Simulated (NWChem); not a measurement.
System: C$_{3}$H$_{11}$FGaN; SMILES of its parts CN(C)C.[F][GaH2]

Parts of the log:

```
             Northwest Computational Chemistry Package (NWChem) 7.3.0
             --------------------------------------------------------

 CS  symmetry detected

                             Geometry "geometry" -> ""
                             -------------------------

 Output coordinates in angstroms (scale by  1.889725989 to convert to a.u.)

  No.       Tag          Charge          X              Y              Z
 ---- ---------------- ---------- -------------- -------------- --------------
    1 Ga                  31.0000    -0.47167542     1.02416946     0.00000000
    2 H                    1.0000    -1.15779092     1.20470050     1.40642726
    3 H                    1.0000    -1.15779092     1.20470050    -1.40642726
    4 F                    9.0000     1.25748204     1.52096573     0.00000000
    5 C                    6.0000    -1.15478279    -1.87198011     0.00000000
    6 N                    7.0000     0.04878687    -1.04222602     0.00000000
    7 C                    6.0000     0.85594585    -1.26665820     1.20422164
    8 C                    6.0000     0.85594585    -1.26665820    -1.20422164
    9 H                    1.0000    -0.89955336    -2.94711628     0.00000000
   10 H                    1.0000    -1.75662935    -1.64969680    -0.89267399
   11 H                    1.0000    -1.75662935    -1.64969680     0.89267399
   12 H                    1.0000     1.69672751    -0.56042122     1.19652928
   13 H                    1.0000     1.23236776    -2.30466672     1.24001535
   14 H                    1.0000     0.24532072    -1.07164945     2.09651703
   15 H                    1.0000     1.23236776    -2.30466672    -1.24001535
   16 H                    1.0000     0.24532072    -1.07164945    -2.09651703
   17 H                    1.0000     1.69672751    -0.56042122    -1.19652928

 Effective nuclear repulsion energy (a.u.)     503.8204183241

      Symmetry information
      --------------------

 Group name             Cs
 Group number              2
 Group order               2
 No. of unique centers    11

                                 NWChem DFT Module
                                 -----------------

 Summary of "ao basis" -> "ao basis" (spherical)
 ------------------------------------------------------------------------------
       Tag                 Description            Shells   Functions and Types
 ---------------- ------------------------------  ------  ---------------------
 Ga                         def2-svp                12       32   5s4p3d
 H                          def2-svp                 3        5   2s1p
 F                          def2-svp                 6       14   3s2p1d
 C                          def2-svp                 6       14   3s2p1d
 N                          def2-svp                 6       14   3s2p1d

      Symmetry analysis of basis
      --------------------------

        a'         95
        a"         62

            General Information
            -------------------
          SCF calculation type: DFT
          Wavefunction type:  closed shell.
          No. of atoms     :    17
          No. of electrons :    76
           Alpha electrons :    38
            Beta electrons :    38
          Charge           :     0
          Spin multiplicity:     1
          Use of symmetry is: on ; symmetry adaption is: on
          Maximum number of iterations: 150
          AO basis - number of functions:   157
                     number of shells:    75
          Convergence on energy requested:  1.00D-06
          Convergence on density requested:  1.00D-05
          Convergence on gradient requested:  5.00D-04

              XC Information
              --------------
                         SCAN Method XC Functional
                  SCAN metaGGA Exchange Functional  1.000
                        SCAN Correlation Potential  1.000

             Grid Information
             ----------------
          Grid used for XC integration:  medium
          Radial quadrature: Mura-Knowles
          Angular quadrature: Lebedev.
          Tag              B.-S. Rad. Rad. Pts. Rad. Cut. Ang. Pts.
          ---              ---------- --------- --------- ---------
          Ga                  1.30      112          11.0       590
          H                   0.35       45          12.0       434
          F                   0.50       49          12.0       434
          C                   0.70       49          11.0       434
          N                   0.65       49           8.0       434
          Grid pruning is: on
          Number of quadrature shells:   578
          Spatial weights used:  Erf1

      Superposition of Atomic Density Guess
      -------------------------------------

 Sum of atomic energies:       -2194.87905469

      Non-variational initial energy
      ------------------------------

 Total energy =   -2198.092285
 1-e energy   =   -4057.744994
 2-e energy   =    1355.832291
 HOMO         =      -0.317154
 LUMO         =       0.053554

      Symmetry analysis of molecular orbitals - initial
      -------------------------------------------------

  Numbering of irreducible representations:

     1 a'          2 a"

  Orbital symmetries:

     1 a'          2 a'          3 a"          4 a'          5 a'
     6 a'          7 a'          8 a'          9 a"         10 a'
    11 a'         12 a"         13 a'         14 a'         15 a'
    16 a'         17 a'         18 a"         19 a'         20 a"
    21 a'         22 a"         23 a'         24 a'         25 a'
    26 a'         27 a'         28 a"         29 a"         30 a'
    31 a'         32 a"         33 a'         34 a"         35 a'
    36 a"         37 a"         38 a'         39 a'         40 a'
    41 a'         42 a'         43 a"         44 a'         45 a"
    46 a'         47 a'         48 a'

     ---------------------------------------------
      Total Density - Mulliken Population Analysis
     ---------------------------------------------

    Atom       Charge   Shell Charges
 -----------   ------   -------------------------------------------------------
    1 Ga  31    30.16   2.00  2.00  2.00  0.90  0.22  6.00  5.98  0.64  0.35  8.10  1.83  0.13
    2 H    1     1.19   0.69  0.49  0.01
    3 H    1     1.19   0.69  0.49  0.01
    4 F    9     9.74   1.99  1.16  0.81  3.58  2.21  0.00
    5 C    6     6.01   1.99  0.94  0.18  1.94  0.92  0.03
    6 N    7     7.50   1.99  1.00  0.57  2.28  1.63  0.03
    7 C    6     6.02   1.99  0.94  0.18  1.94  0.93  0.03
    8 C    6     6.02   1.99  0.94  0.18  1.94  0.93  0.03
    9 H    1     0.92   0.68  0.22  0.02
   10 H    1     0.90   0.68  0.20  0.02
   11 H    1     0.90   0.68  0.20  0.02
   12 H    1     0.90   0.68  0.20  0.02
   13 H    1     0.92   0.68  0.22  0.02
   14 H    1     0.90   0.68  0.20  0.02
   15 H    1     0.92   0.68  0.22  0.02
   16 H    1     0.90   0.68  0.20  0.02
   17 H    1     0.90   0.68  0.20  0.02

   convergence    iter        energy       DeltaE   RMS-Dens  Diis-err
 ---------------- ----- ----------------- --------- --------- ---------
 d= 0,ls=0.0,diis     1  -2199.9237390638 -2.70D+03  1.46D-02  8.97D-01
 d= 0,ls=0.0,diis     2  -2199.6613978074  2.62D-01  1.02D-02  3.92D+00
 d= 0,ls=0.0,diis     3  -2200.0277035991 -3.66D-01  1.18D-03  5.31D-02
 d= 0,ls=0.0,diis     4  -2200.0299810334 -2.28D-03  5.77D-04  2.50D-02
 d= 0,ls=0.0,diis     5  -2200.0319697075 -1.99D-03  1.33D-04  5.88D-04
  Resetting Diis
 d= 0,ls=0.0,diis     6  -2200.0320157178 -4.60D-05  4.42D-05  1.36D-04
 d= 0,ls=0.0,diis     7  -2200.0320299818 -1.43D-05  1.95D-05  3.25D-06
 d= 0,ls=0.0,diis     8  -2200.0320295130  4.69D-07  1.15D-05  8.75D-06
 d= 0,ls=0.0,diis     9  -2200.0320303106 -7.98D-07  1.91D-06  9.80D-08

         Total DFT energy =    -2200.032030310616
      One electron energy =    -4062.766716402966
           Coulomb energy =     1471.809267501384
    Exchange-Corr. energy =     -112.894999733109
 Nuclear repulsion energy =      503.820418324075

 Numeric. integr. density =       76.000081244128

                  Occupations of the irreducible representations
                  ----------------------------------------------

                     irrep           alpha         beta
                     --------     --------     --------
                     a'               26.0         26.0
                     a"               12.0         12.0

[...]

                         DFT ENERGY GRADIENTS

    atom               coordinates                        gradient
                 x          y          z           x          y          z
   1 Ga     -0.891337   1.935400   0.000000    0.001628   0.000647   0.000000
   2 H      -2.187908   2.276554   2.657762   -0.001447   0.000498   0.002247
   3 H      -2.187908   2.276554  -2.657762   -0.001447   0.000498  -0.002247
   4 F       2.376296   2.874208   0.000000    0.000835   0.000952   0.000000
   5 C      -2.182223  -3.537529   0.000000    0.002459   0.001258   0.000000
   6 N       0.092194  -1.969522   0.000000    0.001027  -0.002737   0.000000
   7 C       1.617503  -2.393637   2.275649   -0.001554  -0.000001  -0.002436
   8 C       1.617503  -2.393637  -2.275649   -0.001554  -0.000001   0.002436
   9 H      -1.699909  -5.569242   0.000000   -0.000294  -0.000857   0.000000
  10 H      -3.319548  -3.117475  -1.686909   -0.000854  -0.000028  -0.000682
  11 H      -3.319548  -3.117475   1.686909   -0.000854  -0.000028   0.000682
  12 H       3.206350  -1.059043   2.261112    0.000727   0.000399   0.000442
  13 H       2.328837  -4.355189   2.343289    0.000517  -0.000689   0.000493
  14 H       0.463589  -2.025124   3.961843   -0.000216   0.000189   0.001094
  15 H       2.328837  -4.355189  -2.343289    0.000517  -0.000689  -0.000493
  16 H       0.463589  -2.025124  -3.961843   -0.000216   0.000189  -0.001094
  17 H       3.206350  -1.059043  -2.261112    0.000727   0.000399  -0.000442
```

Level: SCAN/def2-SVP. All runs use the structure optimised with PBE0/def2-SVP. Not confirmed as a minimum by frequencies.

Problem. Reconstruct the input file.

Solution. One answer among several that fit: the input that was run:
```
start job
memory heap 200 mb stack 900 mb global 1100 mb
geometry units angstroms noautoz
  Ga    -0.445696     1.013667    -0.000816
  H     -1.131700     1.204974     1.404244
  H     -1.125752     1.206100    -1.408604
  F      1.291448     1.481756     0.003119
  C     -1.176672    -1.870771    -0.003930
  N      0.040471    -1.061065    -0.000607
  C      0.840871    -1.299384     1.205458
  C      0.846729    -1.298286    -1.202978
  H     -0.939285    -2.949987    -0.003430
  H     -1.772395    -1.638410    -0.898149
  H     -1.777110    -1.638690     0.887193
  H      1.693148    -0.607035     1.200238
  H      1.200135    -2.343446     1.241551
  H      0.231336    -1.094893     2.096376
  H      1.205822    -2.342425    -1.238473
  H      0.241644    -1.092586    -2.096645
  H      1.699172    -0.606206    -1.192813
end
basis spherical
  * library def2-svp
end
dft
  xc scan
  iterations 150
  mulliken
end
task dft gradient
```
